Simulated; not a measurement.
Exchange energies: the exact (Fock) value of the Kohn-Sham orbitals and density-functional approximations, in hartree. Species: Eu+ [Xe] 4f7 6s1; Hs+ [Rn] 5f14 6d5 7s2; Xe7+ [Kr] 4d10 5s1; No [Rn] 5f14 7s2. Calculated with a radial shooting solver on a logarithmic mesh with Libxc functionals: non-relativistic Kohn-Sham, exchange-only LDA, spin-polarised, spherical densities, point nucleus. Every spin shell is full or empty, so the densities are truly spherical. Functionals are evaluated on that one density, not self-consistently.

| functional | Eu+ | Hs+ | Xe7+ | No |
|---|---|---|---|---|
| exact | -230.044 | -560.906 | -176.360 | -511.504 |
| LDA | -220.40 | -542.30 | -167.92 | -494.37 |
| PBE | -229.51 | -559.04 | -175.56 | -510.06 |
| revPBE | -229.76 | -559.41 | -175.81 | -510.41 |
| RPBE | -229.86 | -559.55 | -175.90 | -510.55 |
| OPTX | -233.93 | -573.44 | -178.67 | -522.89 |
| G96 | -231.34 | -563.55 | -176.96 | -514.18 |
| EV93 | -229.41 | -557.62 | -175.79 | -508.83 |
| APBE | -231.04 | -561.91 | -176.82 | -512.75 |
| SCAN | -230.56 | -560.71 | -176.60 | -511.64 |
| r2SCAN | -229.96 | -559.48 | -176.13 | -510.46 |
| Tao-Mo | -228.46 | -556.26 | -174.87 | -507.50 |

Time and hardware: 4 timed runs behind this needed 0.21 to 0.38 s of wall time each, on one thread (processor not recorded).
